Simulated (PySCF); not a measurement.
Match the calculated data to a structure.

All candidates are C3H8O2SSi.

| technique | computed result |
| --- | --- |
| UV, strongest line | among the 8 lowest singlet transitions: S2 at 6.65 eV (187 nm, f = 0.055) [TDDFT wB97X-D/def2-SVPD] |
| Rotational structure | rotational constants A, B, C: 3.944, 1.005, 0.907 GHz [GFN2-xTB] |
| Polarisability | 85.8 au [wB97X-D/def2-SVPD] |
| UV, first state | lowest singlet excitation: 5.63 eV (220 nm, f = 0.000) [TDDFT wB97X-D/def2-SVPD] |
| 13C NMR | chemical shifts (computed TMS as zero) by class: 12.2 (1 C), 10.2 (2 C) ppm [GIAO PBE0/pcSseg-1] |
| 1H NMR | chemical shifts (computed TMS as zero) by class: 5.37 (1 H), 1.97 (2 H), 1.88 (1 H), 0.84 (2 H), 0.41 (2 H) ppm [GIAO PBE0/pcSseg-1] |
| Dipole | 0.33 D [wB97X-D/def2-SVPD] |
| Triplet | lowest triplet excitation (Tamm–Dancoff): 5.31 eV [TDA wB97X-D/def2-SVPD] |
| NMR, other nuclei | isotropic shieldings of nuclei other than C and H, by class: 284 (2 O), 374 (1 Si), 556 (1 S) ppm [GIAO PBE0/pcSseg-1] |

Gas-phase values; electronic properties from PySCF, density fitting. Levels stand in brackets. Geometry: GFN2-xTB, one conformer, isolated molecule. NMR classes are plain means over equivalent atoms (diastereotopic ones count apart unless rotation or inversion swaps them), as if these changed places fast.

Question: Which candidate is it?
A. `CC(=S)OCO[SiH3]`
B. `SC[C@@H]1CO[SiH2]O1`
C. `O[SiH](O)SC1CC1`
D. `CO[Si@H]1OCCS1`
E. `CS[SiH]1OCCO1`

Answer: C. It is `O[SiH](O)SC1CC1`. Numbering: `[OH:1][SiH:2]([OH:3])[S:4][CH:5]1[CH2:6][CH2:7]1`. Its formula, C3H8O2SSi, gives 1 degree of unsaturation: 1 ring and 0 π bonds in the structure found. 3 carbons fall into 2 classes; from least to most shielded: ring sp3 carbon bound to sulfur [C5] (12.2 ppm), three-membered-ring carbon [C6/C7] (10.2 ppm, 2 C, up to 4.7 ppm apart in this geometry). Hydrogen classes from least to most shielded: 1 H on an oxygen-bound silicon, Si2 (5.37 ppm), 2 H on 2 silanol oxygens, O1/O3 (1.97 ppm), 1 H on an sp3 carbon bound to sulfur, C5 (1.88 ppm), 2 H on 2 three-membered-ring carbons, C6/C7 (0.84 ppm), 2 H on 2 three-membered-ring carbons, C6/C7 (0.41 ppm). The other shieldings belong to: 284 ppm, silanol oxygen [O1/O3]; 374 ppm, oxygen-bound silicon [Si2]; 556 ppm, sulfur bonded to C and Si [S4]. The optimised geometry has point group C1 and is an asymmetric top.

The others, at the same levels:
- `CC(=S)OCO[SiH3]` fails: it has 3 carbon classes against 2; its computed 13C shifts are 225.9 (1 C), 97.4 (1 C), 35.6 (1 C) ppm, 1H shifts are 6.02 (2 H), 4.88 (3 H), 2.81 (3 H) ppm and smallest rotational constant is 0.747 GHz (against 0.907 GHz).
- `CS[SiH]1OCCO1` fails: its computed 13C shifts are 64.8 (2 C), 8.8 (1 C) ppm, 1H shifts are 5.27 (1 H), 4.34 (2 H), 4.20 (2 H), 2.02 (3 H) ppm and rotational constant A is 4.429 GHz (against 3.944 GHz).
- `CO[Si@H]1OCCS1` fails: it has 3 carbon classes against 2; its computed 13C shifts are 67.1 (1 C), 51.1 (1 C), 36.7 (1 C) ppm, 1H shifts are 5.46 (1 H), 4.31 (1 H), 3.92 (3 H), 3.54 (1 H), 3.22 (1 H), 2.62 (1 H) ppm and rotational constant A is 3.461 GHz (against 3.944 GHz).
- `SC[C@@H]1CO[SiH2]O1` fails: it has 3 carbon classes against 2; its computed 13C shifts are 78.8 (1 C), 71.2 (1 C), 37.5 (1 C) ppm, 1H shifts are 5.03 (1 H), 4.99 (1 H), 4.33 (1 H), 4.20 (1 H), 3.92 (1 H), 2.88 (1 H), 2.69 (1 H), 1.93 (1 H) ppm and smallest rotational constant is 0.954 GHz (against 0.907 GHz).

Each candidate is one conformer, not necessarily the lowest. Dipoles, sizes and rotational constants follow the conformer. The torsions of the flexible species, by atom-mapped SMILES:
- `[OH:1][SiH:2]([OH:3])[S:4][CH:5]1[CH2:6][CH2:7]1`: O1–Si2–S4–C5 -173°, Si2–S4–C5–C6 -93°, H–O1–Si2–O3 -163°, H–O3–Si2–O1 33°
- `[CH3:1][C:2](=[S:3])[O:4][CH2:5][O:6][SiH3:7]`: C1–C2–O4–C5 -179°, C2–O4–C5–O6 179°, O4–C5–O6–Si7 0°

The conformers of `CS[SiH]1OCCO1`, `CO[Si@H]1OCCS1` and `SC[C@@H]1CO[SiH2]O1` aren't listed.

Wall-clock times with 15 atoms in the input: PBE0/pcSseg-1 NMR shielding (5 runs), 21 to 33 s each; TDDFT wB97X-D/def2-SVPD, 45 s; TDDFT PBE0/def2-SVPD (2 runs), 49 to 50 s each. They ran on one thread of Arm Neoverse V1 or Arm Neoverse V2 (where recorded). The times give a sense of scale, and aren't a controlled comparison. Some hosts were shared with other jobs, which can slow a run.
